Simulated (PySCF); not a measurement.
# Two-component Hartree-Fock for Np⁸⁵⁺ (neptunium, charge +85)

Start: [He] 2s2 2p4; 2p1/2 filled at m_j = -1/2, +1/2; 2p3/2 filled at m_j = +1/2, +3/2. Calculated with PySCF 2.14 in an even-tempered Gaussian basis (16 s from 84 bohr⁻², ratio 2.4; 14 p from 110 bohr⁻², ratio 2.4; 5 d from 360 bohr⁻², ratio 2.6; 4 f from 540 bohr⁻², ratio 2.6): generalised Hartree-Fock with the X2C-1e Hamiltonian and a Gaussian nucleus; one run each with spin-orbit coupling (SO) switched off, then screened by Boettger's factors.

```
spinor shell  electrons  ε, spin-free (eV)  ε, screened SO (eV)  weight of nominal j (screened SO)  rms radius, screened SO (bohr)
       1s1/2          2          -129436.4            -129310.5                              1.000                          0.0150
       2s1/2          2           -31614.3             -31577.1                              1.000                          0.0595
       2p1/2          2           -27923.1             -31019.3                              1.000                          0.0496
       2p3/2          2           -27923.1             -26804.3                              1.000                          0.0586
```

```csv
quantity,spin-free,screened SO
E (hartree),-16551.68355,-16701.80148
M_J,2,2
⟨J²⟩,6.000,6.000
⟨L²⟩,2.000,3.361
⟨S²⟩,2.000,1.395
```

Each row is a mean over spinors that exchange with the open shell spreads.

Breit and QED terms are absent; they matter most for the inner s and p1/2 levels.

Densities and radii are taken from the X2C orbitals without a picture-change correction, which distorts them close to the nucleus.

Without spin-orbit coupling the j labels of p, d and f shells carry no meaning; the spin-free column gives the mean over the occupied spinors of each nl shell.

Of two timed runs behind this, the shorter took 4.7 s of wall time and the longer 11 s, on one thread of Arm Neoverse N1. The hosts were shared with other jobs. Work shared with other runs, such as the integrals, isn't counted.
